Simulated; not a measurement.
A set of 12 reactions (group exchange), with CCSD(T)/CBS values in kJ/mol:

```tsv
reaction	ΔE
`[AlH2][O][GaH][CH]=S` + SiH₄ → `[SiH3][GaH][CH]=S` + `[OH][AlH2]`	48.4
`CBC[SiH2]F` + CH₄ → `CBC[SiH2]C` + H–F	140.3
`C[O][In]([F])[Br]` + CH₄ → `[CH3][In]([F])[Br]` + CH₃OH	21.3
`C[CH](O)[GeH3]` + `F[CH2][AlH2]` → `F[CH2][AlH][GeH3]` + `CCO`	-59.5
`[SiH3][Ge]([SiH3])([Cl])[Cl]` + `C#CO` → `C#C[SiH3]` + `[OH][Ge]([SiH3])([Cl])[Cl]`	-155.9
`COC(=O)[SiH3]` + `O[Si](F)(F)Br` → `F[Si](F)([SiH3])Br` + `COC(=O)O`	103.9
`C[SiH2][S][Zn][F]` + `CCC1CO1` → `[F][Zn][CH]1CO1` + `CCS[SiH2]C`	152.1
`FC(F)[O][GaH2]` + `CNBO` → `OB[NH][GaH2]` + `COC(F)F`	51.6
`FC[SiH2][SeH]` + `CCOC` → `COCCCF` + `[SiH3][SeH]`	5.7
`COC(=O)[SiH3]` + `C[O][MgH]` → `[MgH][O][SiH3]` + `COC(C)=O`	-225.9
`C[SiH2][S][Zn][F]` + `C=CCCl` → `[F][Zn][CH2]Cl` + `C=CS[SiH2]C`	133.6
`[SiH3][GeH]([SiH3])[Cl]` + `CC` → `C[CH2][GeH]([SiH3])[Cl]` + SiH₄	27.3
```

Gas-phase electronic energies from the program, PBE0-D4/def2-TZVP geometries. CCSD(T)/CBS adds triple-zeta CCSD(T) − MP2 to the extrapolated MP2 energy (def2 sets, frozen cores). This one scheme is used for every species. DFT in def2-TZVPP. B3LYP here is the variant with VWN-RPA as its local correlation; programs differ in this. Elements past krypton have def2 core potentials. For Br, Ga, Ge, In, Mg, Se outer-core shells are correlated without core-valence functions, which leaves a few kJ/mol of doubt a bond. Scalar relativity is left out up to krypton. Each species was taken in one conformer, which may not be the lowest. Close contacts that the SMILES don't draw, and that count in the energies: S···Ga 2.59 Å in `[SiH3][GaH][CH]=S`; Ga···F 2.23 Å in `FC(F)[O][GaH2]`; Ga···O 2.21 Å in `OB[NH][GaH2]`.

Task: Give the mean, mean absolute and largest difference (level minus CCSD(T)/CBS, kJ/mol) for: B3LYP-D4, ωB97X-V, ωB97M-V, B2PLYP, PBE, PBE0, B3LYP, HF/def2-TZVPP, SCS-MP2/def2-TZVPP, CCSD/def2-TZVPP, CCSD(T)/def2-TZVPP, HF/CBS(def2), MP2/CBS(def2), CCSD/CBS(def2). (Estimate.)

Result: Computed: 
| level | mean | mean absolute | largest |
| --- | --- | --- | --- |
| B3LYP-D4 | 1.9 | 8.0 | 16.0 |
| ωB97X-V | 0.5 | 5.3 | -17.0 |
| ωB97M-V | 0.2 | 4.1 | 8.2 |
| B2PLYP | 1.6 | 5.2 | 11.6 |
| PBE | -1.1 | 16.3 | 32.6 |
| PBE0 | -1.6 | 11.2 | -27.8 |
| B3LYP | 2.5 | 9.4 | 14.3 |
| HF/def2-TZVPP | 4.9 | 13.2 | 36.4 |
| SCS-MP2/def2-TZVPP | 0.0 | 6.5 | 21.1 |
| CCSD/def2-TZVPP | -0.8 | 3.5 | 12.4 |
| CCSD(T)/def2-TZVPP | -1.4 | 2.8 | 7.5 |
| HF/CBS(def2) | 6.0 | 13.9 | 38.5 |
| MP2/CBS(def2) | -0.2 | 3.8 | -8.9 |
| CCSD/CBS(def2) | 0.5 | 2.2 | 4.9 |

The largest T1 diagnostic in the set is 0.018, for `[SiH3][GaH][CH]=S` (customary mark 0.02).

CCSD(T)/CBS is a level of theory with its own doubt, and the functionals carry their triple-zeta basis error, so these figures describe this set and don't rank the functionals.

Wall-clock times of runs on species here (2 to 16 atoms): PBE0-D4/def2-TZVPP single point (44 runs), 0.15 to 14 s each on 2 to 8 threads, plus one NVIDIA H100 GPU for one of the runs; wB97X-V/def2-TZVPP single point (44 runs), 0.4 to 22 s each on 2 to 8 threads, plus one NVIDIA H100 GPU for one of the runs; PBE0-D4/def2-TZVP relaxation (44 runs), 0.76 to 84 s each on 2 to 8 threads, plus one NVIDIA H100 GPU for 3 of the runs; PBE0-D4/def2-TZVP vibrational analysis (40 runs), 1.2 s to 5.2 min each on 2 to 8 threads, plus one NVIDIA H100 GPU for one of the runs. They ran on various AMD EPYC, Arm Neoverse and Intel Xeon processors (where recorded). Some hosts and some GPUs were shared, so the times are rough. The program was a development build.
